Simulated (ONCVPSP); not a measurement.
# palladium: ONCV pseudisation with PBE, scalar-relativistic reference atom.

Input for ONCVPSP 4.0.1:

```
# ATOM AND REFERENCE CONFIGURATION
# atsym  z   nc   nv     iexc    psfile
  Pd 46.00    6    3        4      upf
#
#   n    l    f
    1    0    2.00
    2    0    2.00
    2    1    6.00
    3    0    2.00
    3    1    6.00
    3    2   10.00
    4    0    2.00
    4    1    6.00
    4    2   10.00
#
# PSEUDOPOTENTIAL AND OPTIMIZATION
# lmax
    2
#
#   l,   rc,      ep,       ncon, nbas, qcut
    0    1.30    0.00    4    8   10.40
    1    1.45    0.00    4    7    9.50
    2    1.90    0.00    5    9    6.70
#
# LOCAL POTENTIAL
# lloc, lpopt,  rc(5),   dvloc0
    4    5    0.95    0.00
#
# VANDERBILT-KLEINMAN-BYLANDER PROJECTORs
# l, nproj, debl
    0    2    2.20
    1    2    3.00
    2    2    1.30
#
# MODEL CORE CHARGE
# icmod, fcfact, rcfact
    3    5.50    1.05
#
# LOG DERIVATIVE ANALYSIS
# epsh1, epsh2, depsh
   -5.00    5.00    0.04
#
# OUTPUT GRID
# rlmax, drl
    6.00    0.01
#
# TEST CONFIGURATIONS
# ncnf
    4
# nvcnf
#   n    l    f
    3
    4    0    2.00
    4    1    6.00
    4    2    9.00
#
    3
    4    0    2.00
    4    1    6.00
    4    2    8.00
#
    3
    4    0    2.00
    4    1    6.00
    4    2    7.00
#
    3
    4    0    2.00
    4    1    5.00
    4    2   10.00
#
```

Command:

```bash
oncvpsp.x < Pd.dat > Pd.out
```

Output (shortened: citation, most of the input echo, consistency checks and plot data are left out):

```
ONCVPSP  (Optimized Norm-Conservinng Vanderbilt PSeudopotential)
scalar-relativistic version 4.0.1

#   n    l    f        energy (Ha)
    1    0    2.00    -8.8809807E+02
    2    0    2.00    -1.2966141E+02
    2    1    6.00    -1.1624568E+02
    3    0    2.00    -2.3374806E+01
    3    1    6.00    -1.8965080E+01
    3    2   10.00    -1.1962057E+01
    4    0    2.00    -3.1358850E+00
    4    1    6.00    -1.8815280E+00
    4    2   10.00    -1.4875187E-01

Reference configufation results
  iterations    33
  all-electron total energy (Ha)   -5.04589139D+03

Begin loop to  construct optimized pseudo wave functions
and semi-local pseudopoentials for all angular momenta

WARNING wellstate: negative energy specified for n= 5 l=  0
WARNING scattering state with energy  0.25000000
WARNING will be used for the first projector

   Wellstate for l =  0  n =  5
     eigenvalue =   0.2500
     asymptotic potential =   0.7500
     half-point radius =  2.5245

Calculating optimized projector #   1

 for l=   0

    Fraction of norm inside rc  0.865573
    Optimizing pswf for qcut=  10.41 a_B^-1,  ecut=  54.16 Ha
    Residual kinetic energy error=  3.89D-07 Ha

    Energy error per electron        Cutoff
         Ha          eV             Ha
         0.01000     0.27211       29.84
         0.00100     0.02721       37.17
         0.00010     0.00272       43.32
         0.00001     0.00027       47.93

Calculating optimized projector #   2

 for l=   0

    Fraction of norm inside rc  0.070367
    Optimizing pswf for qcut=  10.41 a_B^-1,  ecut=  54.16 Ha
    Residual kinetic energy error=  3.73D-07 Ha

    Energy error per electron        Cutoff
         Ha          eV             Ha
         0.01000     0.27211       26.09
         0.00100     0.02721       35.03
         0.00010     0.00272       42.12
         0.00001     0.00027       47.49

   Wellstate for l =  1  n =  6
     eigenvalue =   1.1185
     asymptotic potential =   1.6185
     half-point radius =  4.3904

Calculating optimized projector #   1

 for l=   1

    Fraction of norm inside rc  0.861898
    Optimizing pswf for qcut=   9.49 a_B^-1,  ecut=  45.03 Ha
    Residual kinetic energy error=  1.06D-06 Ha

    Energy error per electron        Cutoff
         Ha          eV             Ha
         0.01000     0.27211       13.27
         0.00100     0.02721       27.85
         0.00010     0.00272       35.31
         0.00001     0.00027       40.42

Calculating optimized projector #   2

 for l=   1

    Fraction of norm inside rc  0.044117
    Optimizing pswf for qcut=   9.49 a_B^-1,  ecut=  45.03 Ha
    Residual kinetic energy error=  1.88D-06 Ha

    Energy error per electron        Cutoff
         Ha          eV             Ha
         0.01000     0.27211       10.96
         0.00100     0.02721       21.64
         0.00010     0.00272       34.10
         0.00001     0.00027       40.73

   Wellstate for l =  2  n =  5
     eigenvalue =   1.1512
     asymptotic potential =   1.6512
     half-point radius =  3.1007

Calculating optimized projector #   1

 for l=   2

    Fraction of norm inside rc  0.734177
    Optimizing pswf for qcut=   6.70 a_B^-1,  ecut=  22.44 Ha
    Residual kinetic energy error=  5.11D-04 Ha

    Energy error per electron        Cutoff
         Ha          eV             Ha
         0.01000     0.27211       17.25
         0.00100     0.02721       21.27
         0.00010     0.00272       51.99
         0.00001     0.00027       81.02

Calculating optimized projector #   2

 for l=   2

    Fraction of norm inside rc  0.187435
    Optimizing pswf for qcut=   6.70 a_B^-1,  ecut=  22.44 Ha
    Residual kinetic energy error=  7.85D-04 Ha

    Energy error per electron        Cutoff
         Ha          eV             Ha
         0.01000     0.27211       17.86
         0.00100     0.02721       22.17
         0.00010     0.00272       35.69
         0.00001     0.00027       81.83

Construct Vanderbilt / Kleinmman-Bylander projectors

B matrix Hermiticity error, ll=   0
   1   2    5.8123E-04

  Orthonormal projector coefficients  2.0396E+01  2.0093E+00

B matrix Hermiticity error, ll=   1
   1   2   -3.3643E-04

  Orthonormal projector coefficients  1.2056E+01  1.9027E+00

B matrix Hermiticity error, ll=   2
   1   2    1.6431E-04

  Orthonormal projector coefficients  6.9639E+00 -2.7927E+00

Model core correction analysis
  based on d2Exc/dn_idn_j

d2excae - all-electron derivatives

   -3.401487D-02   -3.017035D-02   -1.686352D-02
   -3.017053D-02   -2.805457D-02   -1.761360D-02
   -1.686375D-02   -1.761372D-02   -1.719887D-02

d2excps - pseudofunction derivatives with no core correction

   -3.908084D-02   -3.409289D-02   -1.784608D-02
   -3.409324D-02   -3.107937D-02   -1.822666D-02
   -1.784644D-02   -1.822679D-02   -1.793755D-02

rms 2nd derivative error    2.765176E-03

rmatch, rhocmatch    0.6361   21.8385

Teter function model core charge with specified parameters

d2excps - pseudofunction derivatives with core correction

   -3.755505D-02   -3.250641D-02   -1.761250D-02
   -3.250684D-02   -2.930052D-02   -1.801422D-02
   -1.761288D-02   -1.801435D-02   -1.791565D-02

rms 2nd derivative error    1.730695E-03

Pseudoatom total energy -127.141742

Diagnostic tests using Vanderbilt-Kleinman-Bylander pseudopotentials
  1 or more projectors used as specified by nproj input data

   l    rcore       rmatch      e in        delta e   norm test  slope test

   0   1.3039606   1.3435517  -3.1358850  -0.0000064   1.0001997   1.0002058
   0   1.3039606   1.3435517   0.2500000   0.0000379   1.0004805   1.0004805

   1   1.4522057   1.4962978  -1.8815280  -0.0000051   1.0001632   1.0001753
   1   1.4522057   1.4962978   1.1184720   0.0000410   1.0003841   1.0003841

   2   1.9008037   1.9585162  -0.1487519  -0.0000023   1.0000865   1.0000900
   2   1.9008037   1.9585162   1.1512481   0.0000055   1.0002201   1.0002201

 Testing for bound ghosts
   n   l    E NL Schr. Eq   E Basis Diag.   E Cutoff

   1   0       -3.135891       -3.135883    154.94

   2   1       -1.881533       -1.881509    105.96

   3   2       -0.148754       -0.146852    122.73

 Testing for highly-localized positive-energy ghosts
       l    <radius>/rc     E Basis Diag.   E Cutoff

       0        0.460951        8.438395    154.94  WARNING - GHOST(+)

Test configuration 0

   n   l     f        eae           eps        diff
   1   0  2.0000 -888.09806789
   2   0  2.0000 -129.66141268
   2   1  6.0000 -116.24568379
   3   0  2.0000  -23.37480635
   3   1  6.0000  -18.96507966
   3   2 10.0000  -11.96205705
   4   0  2.0000   -3.13588497   -3.13589133   -6.36D-06
   4   1  6.0000   -1.88152800   -1.88153305   -5.05D-06
   4   2 10.0000   -0.14875187   -0.14875420   -2.33D-06

    Total energies and differences
      AE_ref= -5.04589139D+03  AE_tst= -5.04589139D+03  dif=  0.00D+00
      PS_ref= -1.27141742D+02  PS_tst= -1.27141742D+02  dif= -1.34D-12
      PSP excitation error=  1.34D-12

Test configuration 1

   n   l     f        eae           eps        diff
   1   0  2.0000 -888.51456186
   2   0  2.0000 -130.08003669
   2   1  6.0000 -116.66409995
   3   0  2.0000  -23.79386541
   3   1  6.0000  -19.38414227
   3   2 10.0000  -12.38120523
   4   0  2.0000   -3.55297633   -3.55264636    3.30D-04
   4   1  6.0000   -2.29556440   -2.29531350    2.51D-04
   4   2  9.0000   -0.53705891   -0.53701970    3.92D-05

    Total energies and differences
      AE_ref= -5.04589139D+03  AE_tst= -5.04555641D+03  dif=  3.35D-01
      PS_ref= -1.27141742D+02  PS_tst= -1.26806767D+02  dif=  3.35D-01
      PSP excitation error=  6.74D-06

Test configuration 2

   n   l     f        eae           eps        diff
   1   0  2.0000 -889.03136842
   2   0  2.0000 -130.60102612
   2   1  6.0000 -117.18479811
   3   0  2.0000  -24.31259753
   3   1  6.0000  -19.90287743
   3   2 10.0000  -12.90042856
   4   0  2.0000   -4.06011143   -4.05895183    1.16D-03
   4   1  6.0000   -2.79643687   -2.79564861    7.88D-04
   4   2  8.0000   -1.00419901   -1.00368648    5.13D-04

    Total energies and differences
      AE_ref= -5.04589139D+03  AE_tst= -5.04479134D+03  dif=  1.10D+00
      PS_ref= -1.27141742D+02  PS_tst= -1.26041871D+02  dif=  1.10D+00
      PSP excitation error=  1.76D-04

Test configuration 3

psatom: WARNING lschvkbb convergence error n,l,iter=   3   2   3
ea(ii),et,emin,emax -1.487542E-01 -1.636296E-01 -1.636296E-01 -1.636296E-01
run_config: WARNING for fully non-local PS atom, stg. 1
 WARNING no output for configuration 4

Test configuration 4

   n   l     f        eae           eps        diff
   1   0  2.0000 -888.65558165
   2   0  2.0000 -130.17670083
   2   1  6.0000 -116.76490465
   3   0  2.0000  -23.88505773
   3   1  6.0000  -19.47544032
   3   2 10.0000  -12.47057214
   4   0  2.0000   -3.60549421   -3.61222347   -6.73D-03
   4   1  5.0000   -2.34236088   -2.34844138   -6.08D-03
   4   2 10.0000   -0.56699600   -0.56683516    1.61D-04

    Total energies and differences
      AE_ref= -5.04589139D+03  AE_tst= -5.04379061D+03  dif=  2.10D+00
      PS_ref= -1.27141742D+02  PS_tst= -1.25036735D+02  dif=  2.11D+00
      PSP excitation error= -4.23D-03
```

The run took about 5.2 s on one core of a shared server CPU.
